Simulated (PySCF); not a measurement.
Ga(H)(OH)2(PH3) (GaH₆O₂P), SMILES P.[GaH]([OH])[OH] (of its parts, which are bonded in the computed structure), neutral, multiplicity 1. Atoms are numbered in the order given.

```xyz
10

Ga     0.4175     0.5881     0.1973
H      1.9602     0.7064    -0.0047
O     -0.3993     0.5950     1.8044
H      0.2048     0.5966     2.5524
O     -0.7220     1.0977    -1.1121
H     -1.5773     1.3536    -0.7507
P     -0.2023    -1.8249    -0.6909
H     -0.0742    -1.9111    -2.0999
H     -1.6090    -1.9771    -0.6109
H      0.1569    -3.1664    -0.3774
```

Coordinates come from a PBE0-D3(BJ)/def2-SVP optimisation. The structure was generated by enumeration; whether it is a known compound was not checked. One conformer was computed; it need not be the lowest.

All values below come from PBE0-D3(BJ)/def2-SVP (PySCF 2.14.0).

Frequencies are harmonic and unscaled.

Task: List the normal modes with their intensities. (Estimate from the structure and the level; the computed values follow.)

Result: 
| mode | ν (cm⁻¹) | IR (km/mol) | moving atoms (share of kinetic energy) |
|---|---|---|---|
| 1 | 68 | 4.6 | O 65 %, H 16 %, P 13 % |
| 2 | 106 | 13.9 | O 42 %, H 34 %, P 18 % |
| 3 | 139 | 1.9 | H 79 %, O 16 % |
| 4 | 149 | 12.0 | P 44 %, Ga 38 %, H 15 % |
| 5 | 192 | 21.5 | O 64 %, H 20 %, Ga 15 % |
| 6 | 265 | 77.6 | H 92 % |
| 7 | 305 | 32.5 | H 86 % |
| 8 | 324 | 66.5 | H 77 %, O 11 % |
| 9 | 366 | 21.6 | H 85 %, P 12 % |
| 10 | 555 | 174.3 | H 93 % |
| 11 | 588 | 96.9 | H 95 % |
| 12 | 668 | 38.6 | O 85 %, Ga 12 % |
| 13 | 693 | 80.4 | O 75 %, Ga 21 % |
| 14 | 794 | 70.8 | H 90 %, O 8 % |
| 15 | 820 | 121.4 | H 90 %, O 9 % |
| 16 | 987 | 53.8 | H 92 % |
| 17 | 1109 | 13.0 | H 98 % |
| 18 | 1117 | 8.7 | H 98 % |
| 19 | 2005 | 155.3 | H 99 % |
| 20 | 2440 | 58.1 | H 97 % |
| 21 | 2486 | 14.0 | H 97 % |
| 22 | 2501 | 14.0 | H 96 % |
| 23 | 3904 | 55.8 | H 94 % |
| 24 | 3927 | 53.9 | H 94 % |
